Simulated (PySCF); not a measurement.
Structure problem from calculated spectra and properties.

Elements present: C, F, H, O and S. Monoisotopic mass: 158.0013 u.

| Property | Result |
| --- | --- |
| 1H NMR | chemical shifts (computed TMS as zero) by class: 3.11 (2 H), 1.35 (3 H) ppm [GIAO PBE0/pcSseg-1] |
| Rotational structure | rotational constants A, B, C: 2.760, 0.834, 0.765 GHz [GFN2-xTB] |
| NMR, other nuclei | isotropic shieldings of nuclei other than C and H, by class: -259 (1 O), 257 (3 F), 302 (1 S) ppm [GIAO PBE0/pcSseg-1] |
| 13C NMR | chemical shifts (computed TMS as zero) by class: 191.9 (1 C), 125.2 (1 C), 32.2 (1 C), 17.0 (1 C) ppm [GIAO PBE0/pcSseg-1] |
| Dipole | 3.10 D [PBE0/pcSseg-1] |

Gas-phase values; electronic properties from PySCF, density fitting. Levels stand in brackets. Isolated species at its GFN2-xTB geometry (one conformer only). NMR values are class means; diastereotopic atoms form classes of their own.

Question: Which formula fits the mass and the elements?

Answer: C4H5F3OS (calculated 158.0013). No other formula that holds each of these elements comes within 0.0003 u with a fitting electron parity and a possible valence count.

Question: What is the compound? Reason from the data.

Answer: Numbering: `[CH3:1][CH2:2][S:3][C:4](=[O:5])[C:6]([F:7])([F:8])[F:9]`. Its formula, C4H5F3OS, gives 1 degree of unsaturation: 0 rings and 1 π bond in the structure found. 4 carbons fall into 4 classes; from least to most shielded: thioester carbonyl carbon [C4] (191.9 ppm), CF3 carbon [C6] (125.2 ppm), sp3 carbon bound to sulfur [C2] (32.2 ppm), methyl carbon [C1] (17.0 ppm). Hydrogen classes from least to most shielded: 2 H on an sp3 carbon bound to sulfur, C2 (3.11 ppm, a mean of values up to 0.9 ppm apart in this geometry), 3 H on a methyl carbon, C1 (1.35 ppm). The other shieldings belong to: -259 ppm, carbonyl oxygen [O5]; 257 ppm, fluorine of a CF3 group [F7/F8/F9]; 302 ppm, sulfur bonded to 2 C [S3]. The optimised geometry has point group C1 and is an asymmetric top. Structure: CF3C(O)SEt, `CCSC(=O)C(F)(F)F`. Computed isomers that give other values at the same levels: `CCC(=S)OC(F)(F)F` (13C chemical shifts (computed TMS as zero) by class: 228.9 (1 C), 129.8 (1 C), 47.1 (1 C), 16.7 (1 C) ppm); `CC(=S)OCC(F)(F)F` (13C chemical shifts (computed TMS as zero) by class: 229.6 (1 C), 132.5 (1 C), 73.2 (1 C), 35.1 (1 C) ppm); `CC(=O)CSC(F)(F)F` (rotational constant A: 2.245 GHz; this holds for the one conformer computed). The assignments are read from this structure; whether some other isomer fits the data as well wasn't checked.

Shape of the structure used: `[CH3:1][CH2:2][S:3][C:4](=[O:5])[C:6]([F:7])([F:8])[F:9]`: C1–C2–S3–C4 -82°, C2–S3–C4–O5 -1°, S3–C4–C6–F7 -174°.

Time and hardware: 4 timed runs behind this (inputs of 14 atoms) needed 23 s to 1.9 min of wall time each, on one thread of various Arm Neoverse processors (where recorded). Some hosts were shared with other jobs.
